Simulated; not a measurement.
Cost and result for the atomization energy of C2H5ClOSSi (`OC[Si]1(Cl)CS1`) (11 atoms, 11 bonds).

Cartesian coordinates in Å:
```
O 1.8355 -0.7888 0.1084
C 1.3837 0.5132 -0.1909
Si -0.4881 0.5439 -0.2965
Cl -1.2052 2.3845 -0.7990
C -1.4966 -0.5784 0.7316
S -1.3583 -1.1909 -1.0452
H 1.3371 -1.4117 -0.4352
H 1.7179 1.1757 0.6127
H 1.8122 0.9055 -1.1242
H -1.0233 -1.2451 1.4460
H -2.5150 -0.3079 0.9924
```

The species carries charge 0 and has multiplicity 1. The structure was optimised at the PBE0-D4/def2-TZVP level. It is one conformer, not always the lowest. Program: an electronic-structure code. All runs use 4 threads of an Intel Xeon on a shared host. Times are those of one run each, without the atoms' runs, and a repeat can differ threefold. Electronic energies, without spin–orbit coupling; frozen cores. CCSD(T)/CBS adds CCSD(T) − MP2 in def2-TZVPP to the MP2 limit, and its time is that of the two runs behind it. T1 = 0.011. B3LYP takes the VWN-RPA correlation (the form of Gaussian; ORCA's B3LYP/G).

CCSD(T)/CBS is a level of theory with its own doubt, some kJ/mol a heavy atom from the limit and from the frozen cores, so smaller differences don't rank the functionals.

```tsv
level	functions	wall time
PBE-D4/def2-TZVPP (with forces)	289	29 s
PBE0-D4/def2-TZVPP	289	31 s
r2SCAN-D4/def2-TZVPP (with forces)	289	39 s
B2PLYP/def2-TZVPP	289	40 s
B3LYP-D4/def2-TZVPP (with forces)	289	47 s
ωB97X-V/def2-TZVPP	289	57 s
ωB97M-V/def2-TZVPP (with forces)	289	79 s
MP2/def2-QZVPP	531	110 s
CCSD(T)/def2-TZVPP	289	9.1 min
CCSD(T)/CBS(def2)	–	11 min
```

Question: What atomization energy does each give, and how far from CCSD(T)/CBS? (An estimate is asked.)

Answer: Computed: 
```
                             level  atomization (kcal/mol)  difference from CCSD(T)/CBS  per bond
   PBE-D4/def2-TZVPP (with forces)                   998.7                         26.2       2.4
                PBE0-D4/def2-TZVPP                   978.8                          6.3       0.6
r2SCAN-D4/def2-TZVPP (with forces)                   979.4                          6.9       0.6
                 B2PLYP/def2-TZVPP                   955.8                        -16.7      -1.5
 B3LYP-D4/def2-TZVPP (with forces)                   965.6                         -6.9      -0.6
                ωB97X-V/def2-TZVPP                   976.9                          4.4       0.4
  ωB97M-V/def2-TZVPP (with forces)                   978.2                          5.7       0.5
                    MP2/def2-QZVPP                   985.5                         13.0       1.2
                CCSD(T)/def2-TZVPP                   942.0                        -30.5      -2.8
                 CCSD(T)/CBS(def2)                   972.5                          0.0       0.0
```

From PBE to PBE0 (25 % exact exchange), in def2-TZVPP and without D4, the atomization energy moves by −18.8 kcal/mol: exact exchange takes away binding that semilocal exchange gives to molecules. The D4 term adds +12.7 kcal/mol with B3LYP and +6.7 kcal/mol with PBE0; it sums over pairs of atoms, weighted by their polarisabilities, and B3LYP, whose exchange is more repulsive, gets the larger term. In def2-TZVPP, CCSD(T) changes the Hartree–Fock value by +257.7 kcal/mol (the triples alone add +19.2 kcal/mol) and MP2 changes it by +283.3 kcal/mol; breaking electron pairs costs correlation energy, which Hartree–Fock lacks.
